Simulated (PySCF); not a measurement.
**Circular dichroism: `C=C1[C@@H](CC)[C@H]1[SiH2]O`, C6H12OSi**

Geometry:
```
atom   x (Å)   y (Å)   z (Å)
  C1   1.830   1.167   0.861
  C2   0.836   0.975   0.031
  C3   0.217   0.164  -1.015
  C4  -0.224  -1.256  -0.738
  C5   0.934  -2.233  -0.922
  C6  -0.509   1.365  -0.407
 Si7  -1.970   1.182   0.780
  O8  -1.538   0.395   2.136
  H9   1.833   1.981   1.569
 H10   2.705   0.536   0.854
 H11   0.598   0.298  -2.025
 H12  -1.039  -1.521  -1.417
 H13  -0.602  -1.329   0.283
 H14   1.744  -1.987  -0.239
 H15   0.611  -3.252  -0.724
 H16   1.318  -2.186  -1.939
 H17  -0.560   2.236  -1.051
 H18  -2.430   2.537   1.098
 H19  -3.021   0.321   0.257
 H20  -0.736   0.618   2.603
```

Theory: TDDFT BHandHLYP/def2-SVPD circular dichroism and optical rotation, one conformer, gas phase in PySCF 2.14.0. Geometry: GFN2-xTB.

The molecule is flexible and this is one conformer; a measurement averages over conformers. States above about 8.5 eV (minus the energy of the highest occupied orbital) lie near or above the ionisation threshold and depend on the basis.

Task: What are the CIP labels of the stereocentres?

Result: C3 R, C6 R.

Task: Which excitations and rotatory strengths does the calculation give?

Result: Rotatory strengths R in 10⁻⁴⁰ esu² cm², velocity form and length form (origin at the centre of mass); f in length form.
| state | E (eV) | λ (nm) | f | R (velocity) | R (length) | main |
| --- | --- | --- | --- | --- | --- | --- |
| 1 | 6.61 | 188 | 0.026 | -73.2 | -73.8 | HOMO−1→LUMO 0.52, HOMO−1→LUMO+1 0.12 |
| 2 | 7.02 | 177 | 0.067 | +15.2 | +15.4 | HOMO→LUMO 0.53, HOMO→LUMO+1 0.39 |
| 3 | 7.15 | 173 | 0.363 | +11.4 | +11.8 | HOMO→LUMO+1 0.47, HOMO→LUMO 0.33 |
| 4 | 7.38 | 168 | 0.004 | -14.6 | -14.9 | HOMO−2→LUMO 0.57, HOMO−2→LUMO+1 0.15 |
| 5 | 7.56 | 164 | 0.011 | -1.9 | -7.6 | HOMO−1→LUMO+1 0.36, HOMO→LUMO+2 0.25 |
| 6 | 7.79 | 159 | 0.031 | +26.8 | +29.8 | HOMO→LUMO+2 0.52, HOMO−1→LUMO+1 0.17 |
| 7 | 8.03 | 154 | 0.005 | +17.8 | +18.9 | HOMO−2→LUMO+1 0.42, HOMO−1→LUMO+1 0.17 |
| 8 | 8.12 | 153 | 0.035 | +2.5 | +1.2 | HOMO→LUMO+3 0.52, HOMO−1→LUMO+2 0.16 |
| 9 | 8.32 | 149 | 0.009 | +11.4 | +11.3 | HOMO−1→LUMO+2 0.32, HOMO→LUMO+3 0.26 |
| 10 | 8.46 | 146 | 0.030 | +4.0 | +6.1 | HOMO→LUMO+6 0.53, HOMO→LUMO+5 0.20 |
| 11 | 8.52 | 146 | 0.038 | +7.7 | +7.9 | HOMO−3→LUMO 0.44, HOMO→LUMO+4 0.13 |
| 12 | 8.58 | 145 | 0.014 | -13.0 | -11.8 | HOMO→LUMO+4 0.37, HOMO−1→LUMO+3 0.15 |

Among the states computed, the strongest CD band (largest |R|) is state 1. The largest dissymmetry factor in size, g = 4R/(D+G), with D and G the electric and magnetic dipole strengths, is +0.041 for state 7 (velocity form, f = 0.005), among bands with |R| over 0.5. The mirror image has the same energies and oscillator strengths and all R with the opposite sign.

Timing: the PySCF run behind this (20 atoms in its input) took 96 s (wall time) on one thread of Arm Neoverse V2, with a peak memory of 1.2 GiB. The host was shared with other jobs.
